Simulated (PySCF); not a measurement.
Predicted microwave data (PBE0/pcSseg-1 in PySCF (dipole) on a GFN2-xTB geometry, gas phase) for one isomer of C2H14SSi4:

| Quantity | Value |
| --- | --- |
| Rotational constants | A = 1564, B = 441.7, C = 406.0 MHz |
| Dipole components | \|μa\| = 0.09 D, \|μb\| = 0.37 D, \|μc\| = 1.62 D |
| Inertial defect | -222.44 u·Å² |
| κ | -0.94 |

Question: Which structure is it? (One computed conformer of each.)
A. `[CH3:1][Si@H:2]([SiH3:3])[CH2:4][SiH2:5][S:6][SiH3:7]` with C1–Si2–C4–Si5 -179°, Si2–C4–Si5–S6 54°, C4–Si5–S6–Si7 55°
B. `[SiH3:1][CH2:2][C@H:3]([SiH3:4])[SiH2:5][S:6][SiH3:7]` with Si1–C2–C3–Si4 -163°, C2–C3–Si5–S6 -177°, C3–Si5–S6–Si7 179°
C. `[CH3:1][S:2][SiH2:3][Si@H:4]([CH3:5])[SiH2:6][SiH3:7]` with C1–S2–Si3–Si4 172°, S2–Si3–Si4–C5 55°, Si3–Si4–Si6–Si7 55°
D. `[SiH3:1][CH2:2][S:3][SiH2:4][CH:5]([SiH3:6])[SiH3:7]` with Si1–C2–S3–Si4 -174°, C2–S3–Si4–C5 -179°, S3–Si4–C5–Si6 -168°
E. `[CH3:1][CH2:2][S:3][SiH2:4][SiH2:5][SiH2:6][SiH3:7]` with C1–C2–S3–Si4 67°, C2–S3–Si4–Si5 -84°, S3–Si4–Si5–Si6 -15°, Si4–Si5–Si6–Si7 -128°

Answer: E. It is CCS[SiH2][SiH2][SiH2][SiH3], a near-prolate asymmetric top, point group C1. The candidates at the same level (rigid rotor, commonest isotopes):

| SMILES | A (MHz) | B (MHz) | C (MHz) | μa (D) | μb (D) | μc (D) | Δ (u·Å²) | point group | rotor |
| --- | --- | --- | --- | --- | --- | --- | --- | --- | --- |
| [SiH3]C[C@H]([SiH3])[SiH2]S[SiH3] | 1395 | 489.0 | 382.6 | 0.55 | 0.77 | 0.79 | -74.96 | C1 | asymmetric top |
| [SiH3]CS[SiH2]C([SiH3])[SiH3] | 2349 | 372.4 | 334.6 | 0.06 | 1.00 | 0.42 | -61.92 | C1 | near-prolate asymmetric top |
| CS[SiH2][Si@H](C)[SiH2][SiH3] | 1104 | 627.7 | 478.3 | 0.61 | 0.65 | 0.46 | -206.25 | C1 | asymmetric top |
| C[Si@H]([SiH3])C[SiH2]S[SiH3] | 1402 | 524.0 | 461.8 | 0.64 | 1.99 | 1.57 | -230.50 | C1 | asymmetric top |
| CCS[SiH2][SiH2][SiH2][SiH3] | 1564 | 441.7 | 406.0 | 0.09 | 0.37 | 1.62 | -222.44 | C1 | near-prolate asymmetric top |

`[SiH3]CS[SiH2]C([SiH3])[SiH3]` has A 50 % too high; `C[Si@H]([SiH3])C[SiH2]S[SiH3]` has B 19 % too high; `CS[SiH2][Si@H](C)[SiH2][SiH3]` has B 42 % too high; `[SiH3]C[C@H]([SiH3])[SiH2]S[SiH3]` has A 11 % too low. No structure here is proved a minimum.

Time and hardware: 5 timed runs behind this (PBE0/pcSseg-1 NMR shielding; inputs of 21 atoms) needed 45 s to 1.9 min of wall time each (median 58 s), on one thread of Arm Neoverse N1 or Arm Neoverse V2. The hosts were shared with other jobs, which can slow a run.
